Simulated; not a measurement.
Task: The nobelium ion No4+ is in [Rn] 5f12. All-electron calculation, scalar-relativistic Kohn-Sham, PBE, spin-polarised, spherical densities, finite nucleus; Fermi nuclear charge, rms radius of each element as measured or else 0.836 A^(1/3) + 0.57 fm. Program: a radial shooting solver on a logarithmic mesh with Libxc functionals. Open shells are filled with parallel spins first. One electron is removed from 6p, 6s, 5d, 5f in turn, with full relaxation. Which removal costs least, and what does each cost?

Result: 5f 62.358 eV; 6p 76.091 eV; 6s 117.87 eV; 5d 206.33 eV. The 5f electron leaves first.

Run times: 5 timed runs behind this took 0.69 to 0.7 s of wall time each (median 0.69 s), on one thread (processor not recorded).
